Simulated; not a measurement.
The numbers below are computed, except where a source is named.
Am, configuration [Rn] 5f7 7s2. Code: a radial shooting solver on a logarithmic mesh with Libxc functionals. Model: scalar-relativistic Kohn-Sham, LB94 model potential, spin-polarised, spherical densities, finite nucleus; open shells are filled with parallel spins first (spin-orbit coupling, left out, can overturn this in heavy ions); Fermi nuclear charge, rms radius 5.9048 fm.

Normalised radial functions P(r) = r R(r), r in bohr:

```
   r/bohr * 6s up, o 5f down (the largest magnitude, 1.01, reaches the edge; | marks zero, & curves that meet)
 0.002233                             o  *
 0.003076                             o  *
 0.004236                             o   *
 0.005833                             o   *
 0.008033                             o  *
  0.01106                             o *
  0.01523                             &
  0.02098                          *  o
  0.02889                        *    o
  0.03979                        *    o
  0.05479                           * |o
  0.07546                             |  o*
   0.1047                             |     o *
   0.1442                             | *      o
   0.1986                     *       |           o
   0.2736                    *        |          o
   0.3767                             |  o  *
   0.5188                   o         |              *
   0.7145        o                    | *
   0.9839    o   *                    |
    1.355  *     o                    |
    1.866            *  o             |
     2.57                     o *     |
    3.539                         o  *|
    4.873                            o*
    6.711                             &
    9.242                             &
    12.73                             &
```

6s up: eigenvalue -57.128 eV, 5 radial nodes at r = 0.0145, 0.0600, 0.154, 0.339, 0.730 bohr, <r> = 1.38 bohr, 90 % of the charge inside 1.96 bohr. 5f down (empty): eigenvalue -6.350 eV, 1 radial node at r = 0.407 bohr, <r> = 1.32 bohr, 90 % of the charge inside 2.18 bohr.

Time and hardware: the run behind this needed 2.1 s of wall time on one thread (processor not recorded).
